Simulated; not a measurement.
Coupled-cluster diagnostics for VO3.

Geometry of the doublet (PBE0-D4/def2-TZVP):

```tsv
atom	x (Å)	y (Å)	z (Å)
V1	1.0904	-0.4558	-0.0277
O2	-0.7538	-0.0363	-0.3721
O3	0.1569	1.0690	-0.5392
O4	-0.4935	-0.5769	0.9390
```

Correlated methods freeze 8 core orbitals; core or outer-core shells of V are correlated, in sets that lack core-valence functions. In CCSD on the charge 0 doublet the largest single amplitude is 0.23, so its Hartree–Fock determinant may place the open shell otherwise than the density functionals do. The structure holds 2 bonds between oxygen atoms, so isomers without such links may lie far lower. No other spin state of charge 0 was run. The geometry of the doublet was relaxed on an unsound state (⟨S²⟩ 1.75, where a pure state has 0.75). Another isomer (doublet) lies 4.48 eV lower at PBE0-D4/def2-TZVP; other spin states weren't run for this one.

Task: Estimate the CCSD(T) correlation energy, the shares of MP2 and (T), T1 and the reference's ⟨S²⟩ for: charge 0, doublet, own geometry in def2-TZVPP; and the rough time on 4 threads of Arm Neoverse V2 on a shared host.

Result: 
```tsv
state	basis	correlation (eV)	MP2 share (%)	(T) share (%)	T1	⟨S²⟩ (pure)	wall time	remarks
charge 0, doublet, own geometry	def2-TZVPP	-32.375	92.8	5.2	0.053	1.76 (0.75)	73 s	flagged by the program, large T1 (0.053), spin-contaminated (⟨S²⟩ 1.76)
```
Customary marks for T1 are 0.02 (closed shells), 0.045 (open shells) and about 0.05 (3d metals). T1 exceeds 0.02 in 1 of 1 rows and 0.045 in 1; the higher it lies, the less the single-reference result can be trusted.
